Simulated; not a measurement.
Polarisabilities and homonuclear dispersion coefficients (atomic units). Level of theory: scalar-relativistic Kohn-Sham, exchange-only LDA, spin-polarised, spherical densities, finite nucleus; open shells are filled with parallel spins first (spin-orbit coupling, left out, can overturn this in heavy ions); Fermi nuclear charge, rms radius of each element as measured or else 0.836 A^(1/3) + 0.57 fm (a radial shooting solver on a logarithmic mesh with Libxc functionals). Response by self-consistent Sternheimer equations with the Hartree and adiabatic exchange-only LDA kernel, the relativistic mass of each level held fixed and spin-orbit coupling left out. For heavy and open-shell atoms this level of theory can miss by tens of per cent. "Uncoupled" leaves out the induced potential. Quadrupole and octupole values are given only where no p, d or f shell is open.

species      configuration  alpha1 (bohr^3)  alpha1, uncoupled  alpha2 (bohr^5)  alpha3 (bohr^7)     C6     C8  recommended alpha1
Yb+          [Xe] 4f14 6s1            58.81              93.41            818.7             9411  453.1  29220                   -
Np        [Rn] 5f4 6d1 7s2            157.9              325.6                -                -      -      -          151 +/- 20
Ho+          [Xe] 4f11 6s1            65.78              105.3                -                -  535.6      -                   -
Ar2+          [Ne] 3s2 3p4            4.921              7.974                -                -  17.41      -                   -
Sb+      [Kr] 4d10 5s2 5p2            26.05              42.48                -                -  216.4      -                   -
Th2+          [Rn] 5f1 6d1            30.93              54.23                -                -  203.4      -                   -
B             [He] 2s2 2p1            27.68              39.99                -                -  140.5      -        20.5 +/- 0.1

Recommended values: Schwerdtfeger and Nagle, table of static dipole polarisabilities (2023 update), measured or computed.

Timing: 7 timed runs behind this took 0.78 to 4.9 s of wall time each (median 3.3 s), on one thread (processor not recorded).
